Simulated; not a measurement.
C12H10Fe²⁺, that is [FeCp(C5H4CCH)]+ with one electron fewer: single points at one geometry.

```yaml
crystal:
  periodic: [false, false, false]
  atoms:
    - {symbol: Fe, position_ang: [0.143892, 0.363055, 0.166386]}
    - {symbol: C, position_ang: [-0.877941, -0.292995, 1.835780]}
    - {symbol: C, position_ang: [-0.816424, 1.141500, 1.879977]}
    - {symbol: C, position_ang: [0.560710, 1.526830, 1.914461]}
    - {symbol: C, position_ang: [1.359734, 0.339947, 1.884645]}
    - {symbol: C, position_ang: [0.474968, -0.792446, 1.838846]}
    - {symbol: H, position_ang: [-1.792739, -0.898954, 1.804485]}
    - {symbol: H, position_ang: [-1.675241, 1.825201, 1.865363]}
    - {symbol: H, position_ang: [0.939878, 2.557312, 1.912185]}
    - {symbol: H, position_ang: [2.456891, 0.303123, 1.879251]}
    - {symbol: H, position_ang: [0.776945, -1.847501, 1.815212]}
    - {symbol: C, position_ang: [-0.301443, -0.782719, -1.602276]}
    - {symbol: C, position_ang: [-0.824594, -2.097446, -1.634739]}
    - {symbol: C, position_ang: [-1.273934, -3.236385, -1.699040]}
    - {symbol: C, position_ang: [1.096110, -0.421170, -1.530473]}
    - {symbol: C, position_ang: [1.186887, 1.009714, -1.490299]}
    - {symbol: C, position_ang: [-0.150686, 1.542377, -1.500537]}
    - {symbol: C, position_ang: [-1.067898, 0.441058, -1.547337]}
    - {symbol: H, position_ang: [-1.673197, -4.242272, -1.770141]}
    - {symbol: H, position_ang: [1.930538, -1.133475, -1.524614]}
    - {symbol: H, position_ang: [2.116523, 1.592509, -1.461789]}
    - {symbol: H, position_ang: [-0.425430, 2.604829, -1.480289]}
    - {symbol: H, position_ang: [-2.163539, 0.497888, -1.555017]}
basis:
  gaussian: {orbitals: def2-TZVP, fitting: {mean_field: def2-universal-jkfit}, initial_orbitals: start.molden}
total_charge: 2
hamiltonian: {xc: {name: BHLYP}, dispersion: d4}
scf: {omitted_lower_state_checks: [starts]}
output: {orbitals: {seedname: orbitals}}
```

The file start.molden holds the orbitals of an earlier run on this structure, at another level or in another basis.

```sh
$ dft run in.yaml --threads 2 --pin off --events-out ev --progress --plain --max-ram 22528MiB --backend cuda --devices 0, --max-vram 18GiB
```

It prints (some lines left out):

```
Functional definition: BHLYP
1344 factors; integrals over basis functions are off by at most 3.0e-1 eV
mean field evaluation 1: about -46966.0690 eV, gradient 1.3e1 eV
mean field evaluation 2: about -46966.6043 eV, gradient 3.1e0 eV
mean field evaluation 4: about -46966.6461 eV, gradient 8.0e-2 eV
mean field evaluation 8: about -46966.6402 eV, gradient 1.5e-5 eV
mean field -46966.64020029 eV, -1725.9921922285 hartree, gradient 1.5e-5 eV, S^2 0.000000; 0 other end points of the search recorded, 0 dependent functions left out
reference -46966.64044220 eV, -1725.9922011185 hartree; 53, 53 occupied and 424, 424 virtual orbitals, 1344 factors
Total energy: -46967.51668562 eV, -1726.0244024701 hartree
Checks for a lower state left out: starts
```

It took 3.5 s on 2 threads of AMD EPYC 7R13 on a shared host and a share (18 GiB) of an NVIDIA H100 80GB HBM3, peak host memory 0.99 GiB.

First input, but with `gaussian: {orbitals: def2-SVP, initial_orbitals: start.molden}`, `hamiltonian: {xc: {name: LC-wPBE, parameters: {omega: 0.15/bohr}}}` (abridged; 3.5 s):

```
Functional definition: LC-wPBE
mean field evaluation 16: about -46942.5843 eV, gradient 6.2e-5 eV
mean field -46942.58426313 eV, -1725.1081528435 hartree, gradient 2.6e-5 eV, S^2 0.000000
Total energy: -46942.58426321 eV, -1725.1081528466 hartree
Checks for a lower state left out: starts
```

The first input with `hamiltonian: {xc: pbe, dispersion: d4}` (abridged; 3.1 s):

```
Functional definition: PBE
mean field -46956.54542774 eV, -1725.6212161797 hartree, gradient 1.4e-5 eV, S^2 0.000000
Total energy: -46957.25472831 eV, -1725.6472824951 hartree
Checks for a lower state left out: starts
```

First input, but with `gaussian: {orbitals: def2-SVP, initial_orbitals: start.molden}`, `hamiltonian: {xc: {name: LC-wPBE, parameters: {omega: 0.3/bohr}}}` (abridged; 3.7 s):

```
Functional definition: LC-wPBE
mean field evaluation 16: about -46944.3133 eV, gradient 7.4e-5 eV
mean field -46944.31327920 eV, -1725.1716930124 hartree, gradient 2.0e-5 eV, S^2 0.000000
Total energy: -46944.31327922 eV, -1725.1716930131 hartree
Checks for a lower state left out: starts
```

The first input with `gaussian: {orbitals: def2-SVP, initial_orbitals: start.molden}`, `hamiltonian: {xc: {name: LC-wPBE, parameters: {omega: 0.1/bohr}}}` (abridged; 4.4 s):

```
Functional definition: LC-wPBE
mean field evaluation 16: about -46941.7888 eV, gradient 7.6e-5 eV
mean field -46941.78883159 eV, -1725.0789212735 hartree, gradient 2.2e-5 eV, S^2 0.000000
Total energy: -46941.78883180 eV, -1725.0789212815 hartree
Checks for a lower state left out: starts
```

As the first input, with `hamiltonian: {xc: {name: wB97X-V}}` (abridged; 8 s):

```
Functional definition: wB97X-V
mean field -46969.76442948 eV, -1726.1070055335 hartree, gradient 1.8e-5 eV, S^2 0.000000
Total energy: -46969.76442670 eV, -1726.1070054316 hartree
Checks for a lower state left out: starts
```

As the first input, with `gaussian: {orbitals: def2-SVP, initial_orbitals: start.molden}`, `hamiltonian: {xc: {name: LC-wPBE, parameters: {omega: 0.2/bohr}}}` (abridged; 4 s):

```
Functional definition: LC-wPBE
mean field evaluation 16: about -46943.3281 eV, gradient 5.8e-5 eV
mean field -46943.32806762 eV, -1725.1354871543 hartree, gradient 2.5e-5 eV, S^2 0.000000
Total energy: -46943.32806766 eV, -1725.1354871560 hartree
Checks for a lower state left out: starts
```

Geometry: PBE-D4/def2-SVP, that of the charge +1 doublet.

Single mean-field runs in def2-TZVP are fitted with def2-universal-jkfit. A triplet lies near this restricted singlet, and broken spin symmetry wasn't tried. At PBE-D4/def2-TZVP an occupied level lies above an empty one. At PBE0-D4/def2-TZVP a triplet of charge 2 lies 1.75 eV below the restricted singlet at the same geometry.
